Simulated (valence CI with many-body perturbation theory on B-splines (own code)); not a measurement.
## Forbidden lines of Cn97+

Method: configuration interaction combined with many-body perturbation theory (CI+MBPT): five valence electrons over a frozen Dirac-Fock core [Ne], radial functions for each j: 9 s, 9 p, 8 d, 6 f, 3 g, 1 h, with the one-electron correlation potential Σ1 (screened to all orders), the two-electron term Σ2, the three-electron term Σ3, Breit, model QED; selected single and double excitations, second order for the rest (own B-spline code, finite nucleus).

No measured spectrum was set against this ion. As an estimate, large intervals hold to a few tenths of a per cent, small ones and those within an open d or f shell to about a per cent. Among the levels kept, up to 620 cm⁻¹ of a level comes from second order outside the variational space, and about a tenth of that is noise between levels of different J, which matters for small intervals. The start configuration was taken from a lighter ion of the sequence.

Lines 1 to 25 of 25 in falling wavelength, among levels below 36241 × 10³ cm⁻¹, chosen from the decays that carry over 1 % of a level's rate. Wavelengths and rates use the calculated energies. Electric multipoles are in the length gauge, E1 and E2 with the static RPA response of the core. Weak lines are less certain than strong ones. Lines between different terms over intervals too small for the method are left out, as are lines whose strength nearly cancels.

Levels are named by their leading jj configuration (3d3/2^4 stands for four electrons in 3d with j = 3/2), which in mixed levels can hold well under half, so a name can repeat and another be missing. Letters in brackets count levels of one name in rising energy.

```tsv
λ vac (nm)	Upper	Lower	Type	A (s⁻¹)	Branch %
2.270	(3s^2 3p1/2 3p3/2 3d5/2) J=9/2	(3s^2 3p1/2 3p3/2 3d3/2) J=7/2	M1	9.03e+08	4.8
0.4236	(3s^2 3p1/2 3p3/2 3d5/2) J=7/2 [a]	(3s^2 3p1/2^2 3d5/2) J=5/2	M1	1.18e+11	90.6
0.4236	(3s^2 3p1/2 3p3/2 3d5/2) J=7/2 [a]	(3s^2 3p1/2^2 3d5/2) J=5/2	E2	2.36e+09	1.8
0.4210	(3s^2 3p1/2 3p3/2 3d5/2) J=9/2	(3s^2 3p1/2^2 3d5/2) J=5/2	E2	1.77e+10	94.8
0.4204	(3s^2 3p1/2 3p3/2 3d3/2) J=5/2 [a]	(3s^2 3p1/2^2 3d3/2) J=3/2	M1	6.60e+10	35.6
0.4204	(3s^2 3p1/2 3p3/2 3d3/2) J=5/2 [a]	(3s^2 3p1/2^2 3d3/2) J=3/2	E2	8.66e+09	4.7
0.4202	(3s^2 3p1/2 3p3/2 3d5/2) J=3/2 [a]	(3s^2 3p1/2^2 3d5/2) J=5/2	M1	6.96e+10	2.6
0.4194	(3s^2 3p1/2 3p3/2 3d5/2) J=5/2 [a]	(3s^2 3p1/2^2 3d5/2) J=5/2	M1	7.36e+10	3.1
0.4190	(3s^2 3p1/2 3p3/2^2) J=3/2	(3s^2 3p1/2^2 3p3/2) J=3/2	M1	2.02e+11	95.5
0.4190	(3s^2 3p1/2 3p3/2^2) J=3/2	(3s^2 3p1/2^2 3p3/2) J=3/2	E2	9.44e+09	4.5
0.4189	(3s^2 3p1/2 3p3/2 3d3/2) J=1/2 [a]	(3s^2 3p1/2^2 3d3/2) J=3/2	M1	9.59e+10	2.0
0.4179	(3s^2 3p1/2 3p3/2 3d3/2) J=7/2	(3s^2 3p1/2^2 3d3/2) J=3/2	E2	1.98e+10	70.9
0.4167	(3s^2 3p1/2 3p3/2^2) J=5/2	(3s^2 3p1/2^2 3p3/2) J=3/2	M1	3.37e+10	23.7
0.4167	(3s^2 3p1/2 3p3/2^2) J=5/2	(3s^2 3p1/2^2 3p3/2) J=3/2	E2	3.33e+10	23.4
0.4128	(3s^2 3p1/2 3p3/2^2) J=1/2	(3s^2 3p1/2^2 3p3/2) J=3/2	M1	1.04e+11	75.8
0.4128	(3s^2 3p1/2 3p3/2^2) J=1/2	(3s^2 3p1/2^2 3p3/2) J=3/2	E2	2.46e+10	18.0
0.4127	(3s^2 3p1/2 3p3/2 3d5/2) J=3/2 [b]	(3s^2 3p1/2^2 3d5/2) J=5/2	M1	6.61e+10	1.7
0.3361	(3s 3p1/2^2 3p3/2 3d3/2) J=5/2 [a]	(3s^2 3p1/2^2 3p3/2) J=3/2	E2	2.76e+10	3.8
0.3350	(3s 3p1/2^2 3d3/2^2) J=3/2	(3s^2 3p1/2^2 3d3/2) J=3/2	E2	2.43e+10	10.8
0.3344	(3s 3p1/2^2 3p3/2 3d3/2) J=7/2	(3s^2 3p1/2^2 3p3/2) J=3/2	E2	4.49e+10	11.2
0.3334	(3s 3p1/2^2 3d3/2^2) J=5/2	(3s^2 3p1/2^2 3d3/2) J=3/2	E2	9.08e+10	20.8
0.3300	(3s 3p1/2^2 3d3/2^2) J=1/2	(3s^2 3p1/2^2 3d3/2) J=3/2	E2	6.72e+10	22.9
0.2902	(3s 3p1/2^2 3p3/2 3d5/2) J=7/2 [a]	(3s^2 3p1/2^2 3p3/2) J=3/2	E2	8.68e+10	1.6
0.2896	(3s 3p1/2^2 3p3/2 3d5/2) J=3/2 [a]	(3s^2 3p1/2^2 3p3/2) J=3/2	E2	1.70e+11	1.4
0.2871	(3s 3p1/2^2 3p3/2 3d5/2) J=1/2	(3s^2 3p1/2^2 3p3/2) J=3/2	E2	1.50e+11	3.7
```

Cost: the run behind this took 5.3 min on one thread of Arm Neoverse N1. The host was shared, so the time is rough.
